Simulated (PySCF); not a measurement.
C₃H₁₂GaN, charge -1, doublet, at the geometry of the source list (a state made from the parent by changing its charge; the spin is typed, not shown lowest); PBE0/3-21G (PySCF).

Here is a job for PySCF.
```python
from pyscf import gto, scf, dft

mol = gto.Mole()
mol.atom = '''
    Ga   -0.28290000    0.13530000    0.23250000
    C     0.05570000    2.12290000   -0.08770000
    H     0.91000000    2.30420000   -0.74560000
    H     0.25980000    2.65030000    0.84830000
    H    -0.80720000    2.61490000   -0.54500000
    C     0.40490000   -0.70470000    1.96040000
    H     0.92140000    0.02460000    2.59360000
    H     1.10090000   -1.53050000    1.78490000
    H    -0.41880000   -1.11050000    2.55620000
    C    -1.85070000   -0.75650000   -0.72350000
    H    -2.60780000   -0.02440000   -1.01830000
    H    -2.35230000   -1.48810000   -0.08350000
    H    -1.54990000   -1.28340000   -1.63300000
    N     1.36130000   -0.64680000   -1.12510000
    H     1.46940000   -1.65140000   -1.01160000
    H     2.24800000   -0.20080000   -0.90400000
    H     1.13830000   -0.45510000   -2.09850000
'''
mol.basis = '3-21g'
mol.charge = -1
mol.spin = 1
mol.verbose = 4
mol.build()

mf = dft.UKS(mol)
mf.xc = 'pbe0'
mf.level_shift = 0.5
mf.max_cycle = 100
mf.kernel()
```

The log (banner, timings and long lists left out):

```
PySCF version 2.14.0

[INPUT] verbose = 4
[INPUT] num. atoms = 17
[INPUT] num. electrons = 69
[INPUT] charge = -1
[INPUT] spin (= nelec alpha-beta = 2S) = 1
[INPUT] symmetry False subgroup None
[INPUT] Mole.unit = angstrom
[INPUT] Symbol           X                Y                Z      unit          X                Y                Z       unit  Magmom
[...]
nuclear repulsion = 384.756239499578
number of shells = 54
number of NR pGTOs = 150
number of NR cGTOs = 82
basis = 3-21g
ecp = {}

******** <class 'pyscf.dft.uks.UKS'> ********
method = UKS
initial guess = minao
damping factor = 0
level_shift factor = 0.5
DIIS = <class 'pyscf.scf.diis.CDIIS'>
diis_start_cycle = 1
diis_space = 8
diis_damp = 0
SCF conv_tol = 1e-09
SCF conv_tol_grad = None
SCF max_cycles = 100
direct_scf = True
direct_scf_tol = 1e-13
number electrons alpha = 35  beta = 34
XC library pyscf.dft.libxc version 7.1.2
    S. Lehtola, C. Steigemann, M. J. T. Oliveira, and M. A. L. Marques,  SoftwareX 7, 1–5 (2018)
XC functionals = pbe0
    C. Adamo and V. Barone,  J. Chem. Phys. 110, 6158 (1999)
    M. Ernzerhof and G. E. Scuseria,  J. Chem. Phys. 110, 5029 (1999)
radial grids:
    Treutler-Ahlrichs [JCP 102, 346 (1995); DOI:10.1063/1.469408] (M4) radial grids

becke partition: Becke, JCP 88, 2547 (1988); DOI:10.1063/1.454033
pruning grids: <function nwchem_prune>
grids dens level: 3
symmetrized grids: False
atomic radii adjust function: <function treutler_atomic_radii_adjust>
small_rho_cutoff = 0
Set gradient conv threshold to 3.16228e-05
tot grids = 194856
init E= -2088.38690051469

cycle= 1 E= -2090.06087816843  delta_E= -1.67  |g|= 0.389  |ddm|= 3.67
cycle= 2 E= -2090.16550353275  delta_E= -0.105  |g|= 0.138  |ddm|= 1.16
cycle= 3 E= -2090.18475734043  delta_E= -0.0193  |g|= 0.061  |ddm|= 0.528
cycle= 4 E= -2090.19245050179  delta_E= -0.00769  |g|= 0.043  |ddm|= 0.418
cycle= 5 E= -2090.19714017762  delta_E= -0.00469  |g|= 0.0327  |ddm|= 0.348
cycle= 6 E= -2090.20012422469  delta_E= -0.00298  |g|= 0.0254  |ddm|= 0.289
cycle= 7 E= -2090.2020439188  delta_E= -0.00192  |g|= 0.0193  |ddm|= 0.242
cycle= 8 E= -2090.20314838277  delta_E= -0.0011  |g|= 0.0152  |ddm|= 0.187
cycle= 9 E= -2090.20378073892  delta_E= -0.000632  |g|= 0.0122  |ddm|= 0.141
cycle= 10 E= -2090.20415439541  delta_E= -0.000374  |g|= 0.00962  |ddm|= 0.109
cycle= 11 E= -2090.20437324262  delta_E= -0.000219  |g|= 0.00778  |ddm|= 0.0825
cycle= 12 E= -2090.204509893  delta_E= -0.000137  |g|= 0.00615  |ddm|= 0.0644
[...]
cycle= 71 E= -2090.20531281705  delta_E= 6.32e-05  |g|= 0.014  |ddm|= 0.0155
cycle= 72 E= -2090.20546002887  delta_E= -0.000147  |g|= 0.00882  |ddm|= 0.0279
cycle= 73 E= -2090.20550471994  delta_E= -4.47e-05  |g|= 0.00757  |ddm|= 0.0166
cycle= 74 E= -2090.20553262046  delta_E= -2.79e-05  |g|= 0.00719  |ddm|= 0.0151
cycle= 75 E= -2090.20555675758  delta_E= -2.41e-05  |g|= 0.00699  |ddm|= 0.0147
cycle= 76 E= -2090.20558232155  delta_E= -2.56e-05  |g|= 0.00677  |ddm|= 0.0156
cycle= 77 E= -2090.20562059981  delta_E= -3.83e-05  |g|= 0.00604  |ddm|= 0.0198
cycle= 78 E= -2090.20563137329  delta_E= -1.08e-05  |g|= 0.00672  |ddm|= 0.0133
cycle= 79 E= -2090.20567967582  delta_E= -4.83e-05  |g|= 0.00537  |ddm|= 0.022
cycle= 80 E= -2090.20571763611  delta_E= -3.8e-05  |g|= 0.00481  |ddm|= 0.0214
cycle= 81 E= -2090.20575855822  delta_E= -4.09e-05  |g|= 0.00432  |ddm|= 0.0238
cycle= 82 E= -2090.20579633223  delta_E= -3.78e-05  |g|= 0.00408  |ddm|= 0.0232
cycle= 83 E= -2090.2058370723  delta_E= -4.07e-05  |g|= 0.00388  |ddm|= 0.025
cycle= 84 E= -2090.2058635619  delta_E= -2.65e-05  |g|= 0.00432  |ddm|= 0.0199
cycle= 85 E= -2090.20586179448  delta_E= 1.77e-06  |g|= 0.00594  |ddm|= 0.0151
cycle= 86 E= -2090.20586199196  delta_E= -1.97e-07  |g|= 0.00702  |ddm|= 0.0136
cycle= 87 E= -2090.20583410052  delta_E= 2.79e-05  |g|= 0.00895  |ddm|= 0.0133
cycle= 88 E= -2090.20581095474  delta_E= 2.31e-05  |g|= 0.0103  |ddm|= 0.0109
cycle= 89 E= -2090.20571564298  delta_E= 9.53e-05  |g|= 0.0136  |ddm|= 0.0205
cycle= 90 E= -2090.20565883324  delta_E= 5.68e-05  |g|= 0.015  |ddm|= 0.0145
cycle= 91 E= -2090.20579011631  delta_E= -0.000131  |g|= 0.0111  |ddm|= 0.0217
cycle= 92 E= -2090.20589374176  delta_E= -0.000104  |g|= 0.00813  |ddm|= 0.0285
cycle= 93 E= -2090.20595874537  delta_E= -6.5e-05  |g|= 0.00672  |ddm|= 0.0261
cycle= 94 E= -2090.20599793223  delta_E= -3.92e-05  |g|= 0.00655  |ddm|= 0.0216
cycle= 95 E= -2090.20603717854  delta_E= -3.92e-05  |g|= 0.00635  |ddm|= 0.0215
cycle= 96 E= -2090.20609680051  delta_E= -5.96e-05  |g|= 0.00532  |ddm|= 0.0277
cycle= 97 E= -2090.20614822744  delta_E= -5.14e-05  |g|= 0.00494  |ddm|= 0.0273
cycle= 98 E= -2090.20620352179  delta_E= -5.53e-05  |g|= 0.00441  |ddm|= 0.029
cycle= 99 E= -2090.20624384897  delta_E= -4.03e-05  |g|= 0.00468  |ddm|= 0.0245
cycle= 100 E= -2090.20626031771  delta_E= -1.65e-05  |g|= 0.0058  |ddm|= 0.0184
SCF not converged.
SCF energy = -2090.20626031771 after 100 cycles  <S^2> = 0.75086541  2S+1 = 2.0008652
```

Convergence was not reached.
